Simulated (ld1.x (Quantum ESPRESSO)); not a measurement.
Pseudopotential generation for radon (Rn): TM, PW91, scalar-relativistic.

* Element: radon
* Generator: ld1.x (Quantum ESPRESSO) 7.5
* Type: norm-conserving Troullier–Martins (Kleinman–Bylander form)
* Functional: PW91
* Relativity: scalar-relativistic
* Frozen core: [Xe] 4f14 5d10
* Valence charge: 8
* Reference configuration: 6s2 6p6
* Partial waves: 6p (bound): rc 1.80 bohr; 6d channel at 0.35 Ry: rc 1.70 bohr; 6s (bound): rc 1.55 bohr
* Local potential: the s channel
* Core correction: Bessel-smoothed model core inside 1.45 bohr

Poles of the logarithmic derivatives, all-electron (AE) and pseudo (PS). s: poles at 2.0 (AE) and 1.7 (PS) Ry. p: poles at no energy (AE) and 4.2 (PS) Ry. d: poles at -3.0 (AE) and -3.9 (PS) Ry. Test radius 1.94 bohr.

- Cutoffs needed: 50 Ry and 100 Ry (the cutoffs (Ry, on a coarse ladder) from which the occupation-weighted sum of valence levels, in a spherical-Bessel basis at the reference potential, stays within 10 and 1 mRy of its value at 400 Ry)
- Ghost test: ghost state, extra bound levels that the all-electron valence spectrum of the same l lacks: d at -59.4 eV; a true bound ghost makes a file unfit for plane-wave use (spherical-Bessel basis up to 400 Ry, 20 bohr box)
- Largest excitation error: -196 meV (all-electron minus pseudo) for 6s2 6p2, out of 6 test configurations

The run behind this took 1.5 s on one thread (processor not recorded).
